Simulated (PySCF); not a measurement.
F₄Ti, triplet, geometry from GFN2-xTB (such geometries of metal compounds can be far from the true shape) (the triplet is an excited state: the ground state of TiF₄ is a closed-shell singlet, with no d electrons on Ti).

The PySCF input:
```python
from pyscf import gto, scf, dft

mol = gto.M(
    atom='''
Ti   -0.00000000   -0.00000000   -0.00000000
F     1.25633748    0.24806843   -1.23212847
F     1.13924286   -0.58019840    1.23432488
F    -1.27182203   -0.37572621   -1.18294586
F    -1.12375831    0.70785618    1.18074945
''',
    basis='sto-3g',
    spin=2,
    verbose=4,
)

mf = dft.UKS(mol)
mf.xc = 'b3lyp'
mf = mf.density_fit(auxbasis='def2-universal-jkfit')
mf.kernel()
```

### Question
What is the computed HOMO energy (DF-B3LYP/STO-3G (PySCF))?

### Answer
-0.41 eV (the highest occupied spin-up level; an empty spin-down level lies below it, as this triplet is an excited state)

### Question
Predict the dipole moment from DF-B3LYP/STO-3G.

### Answer
0.00 D

### Question
Predict the number of basis functions from DF-B3LYP/STO-3G.

### Answer
38

### Question
Give the <S^2> at the level DF-B3LYP/STO-3G.

### Answer
2.007

### Question
What is the computed Mulliken (on the basis functions themselves) charges in atom order (DF-B3LYP/STO-3G)?

### Answer
Ti1 0.22, F2 -0.05, F3 -0.05, F4 -0.05, F5 -0.05

These values belong to the state on which the SCF converged, which isn't shown to be the lowest.
